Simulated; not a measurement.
Single points on GeC₃.

```yaml
crystal:
  periodic: [false, false, false]
  atoms:
    - {symbol: Ge, position_ang: [1.126987, -0.776550, 0.063896]}
    - {symbol: C, position_ang: [-0.522926, 0.360007, -0.022126]}
    - {symbol: C, position_ang: [-1.049992, -0.881017, -0.066937]}
    - {symbol: C, position_ang: [0.445941, 1.297561, 0.025167]}
basis:
  gaussian: {orbitals: def2-TZVP, initial_orbitals: start.molden}
hamiltonian: {xc: pbe, dispersion: d4}
scf: {omitted_lower_state_checks: [starts]}
output: {forces: true, orbitals: {seedname: orbitals}}
```

The file start.molden holds the orbitals of an earlier run on this structure, at another level or in another basis.

```sh
$ dft run in.yaml --threads 4 --pin off --events-out ev --progress --plain --max-ram 3916MiB
```

Output, abridged:

```
Functional definition: PBE
898 factors; their error is unknown
mean field evaluation 1: about -59611.0467 eV, gradient 1.0e1 eV
mean field evaluation 2: about -59611.1469 eV, gradient 1.2e-1 eV
mean field evaluation 4: about -59611.1255 eV, gradient 3.2e-4 eV
mean field evaluation 8: about -59611.1255 eV, gradient 1.6e-5 eV
mean field -59611.12545617 eV, -2190.6684546422 hartree, gradient 1.6e-5 eV, S^2 0.000000; 0 other end points of the search recorded, 0 dependent functions left out
reference -59611.12548688 eV, -2190.6684557708 hartree; 25, 25 occupied and 116, 116 virtual orbitals, 898 factors
Total energy: -59611.23377855 eV, -2190.6724354161 hartree
Atom 0 at     1.126987    -0.776550     0.063896 Å, force    -0.003360     0.002323    -0.000382 eV/Å
Atom 1 at    -0.522926     0.360007    -0.022126 Å, force     0.003680    -0.002478    -0.001161 eV/Å
Atom 2 at    -1.049992    -0.881017    -0.066937 Å, force    -0.000009     0.000297     0.000781 eV/Å
Atom 3 at     0.445941     1.297561     0.025167 Å, force    -0.000311    -0.000143     0.000762 eV/Å
Dipole moment:     0.484138    -0.333905     0.034737 e Å
Checks for a lower state left out: starts
```

Hardware: 4 threads of Arm Neoverse V1 on a shared host. Wall time 1.2 s.

First input, but with `hamiltonian: {xc: {name: CAM-B3LYP}, dispersion: d4}`, `output: {orbitals: {seedname: orbitals}}` (abridged; 1.8 s):

```
Functional definition: CAM-B3LYP
mean field -59624.78078747 eV, -2191.1702788116 hartree, gradient 2.3e-5 eV, S^2 0.000000
Total energy: -59624.87252869 eV, -2191.1736502392 hartree
Checks for a lower state left out: starts
```

The first input with `hamiltonian: {xc: r2scan, dispersion: d4}`, `output: {orbitals: {seedname: orbitals}}` (abridged; 2 s):

```
Functional definition: r2SCAN
mean field -59621.28119491 eV, -2191.0416711570 hartree, gradient 2.3e-5 eV, S^2 0.000000
Total energy: -59621.30296269 eV, -2191.0424711081 hartree
Checks for a lower state left out: starts
```

First input, but with `hamiltonian: {xc: pbe0, dispersion: d4}`, `output: {orbitals: {seedname: orbitals}}` (abridged; 1.4 s):

```
Functional definition: PBE0
mean field -59612.40653520 eV, -2190.7155334280 hartree, gradient 1.3e-5 eV, S^2 0.000000
Total energy: -59612.49614847 eV, -2190.7188266550 hartree
Checks for a lower state left out: starts
```

First input, but with `gaussian: {orbitals: def2-TZVPP, initial_orbitals: start.molden}`, `correlation: {method: ccsd_t}`, `output: {orbitals: {seedname: orbitals}}` and without the key `hamiltonian` (abridged; 6 s):

```
Functional definition: HF
mean field -59559.88200245 eV, -2188.7852924522 hartree, gradient 4.1e-6 eV, S^2 0.000000; unrestricted orbitals would lower it
12 core orbitals not correlated: weight in the atoms' cores, before any rotation towards them, 1.000 or more for the frozen orbitals, at most 0.000 for the correlated occupied ones
second order -17.33246675 eV of doubles, -0.00000000 eV of singles
cycle   1  -16.71591443 eV  change    6.2e-1 eV  update   1.4e-1
cycle   2  -17.41303350 eV  change   -7.0e-1 eV  update   4.6e-2
cycle   3  -17.54492699 eV  change   -1.3e-1 eV  update   2.1e-2
cycle   4  -17.53192734 eV  change    1.3e-2 eV  update   5.7e-3
cycle   5  -17.53193993 eV  change   -1.3e-5 eV  update   2.6e-3
cycle   6  -17.53315140 eV  change   -1.2e-3 eV  update   9.9e-4
cycle   7  -17.53253193 eV  change    6.2e-4 eV  update   4.6e-4
cycle   8  -17.53268903 eV  change   -1.6e-4 eV  update   2.2e-4
cycle   9  -17.53279557 eV  change   -1.1e-4 eV  update   1.2e-4
cycle  10  -17.53269359 eV  change    1.0e-4 eV  update   8.2e-5
cycle  11  -17.53276442 eV  change   -7.1e-5 eV  update   6.3e-5
cycle  12  -17.53274260 eV  change    2.2e-5 eV  update   3.9e-5
cycle  13  -17.53277377 eV  change   -3.1e-5 eV  update   2.3e-5
perturbative correction -1.13227633 eV, -0.0416103875 hartree
Total energy: -59578.54705255 eV, -2189.4712203918 hartree
Checks for a lower state left out: starts
```

As the first input, with `hamiltonian: {xc: {name: LC-wPBE}}`, `output: {orbitals: {seedname: orbitals}}` (abridged; 1.4 s):

```
Functional definition: LC-wPBE
mean field -59612.54698979 eV, -2190.7206950392 hartree, gradient 2.1e-5 eV, S^2 0.000000
Total energy: -59612.54698980 eV, -2190.7206950394 hartree
Checks for a lower state left out: starts
```

Geometry: PBE-D4/def2-TZVP.

LC-ωPBE has ω = 0.4 bohr⁻¹. Correlated methods freeze 12 core orbitals; core or outer-core shells of Ge are correlated, in sets that lack core-valence functions. The restricted singlet is unstable towards broken spin symmetry in Hartree–Fock (as tested in another run); at PBE-D4/def2-TZVP, CAM-B3LYP-D4/def2-TZVP, r2SCAN-D4/def2-TZVP, PBE0-D4/def2-TZVP and others this wasn't settled. At CCSD(T)/def2-TZVPP the restricted singlet (for correlated methods, its reference) is unstable: a solution with broken spin symmetry lies lower. Another isomer (singlet) lies 0.18 eV lower at PBE0-D4/def2-TZVP; other spin states weren't run for this one.
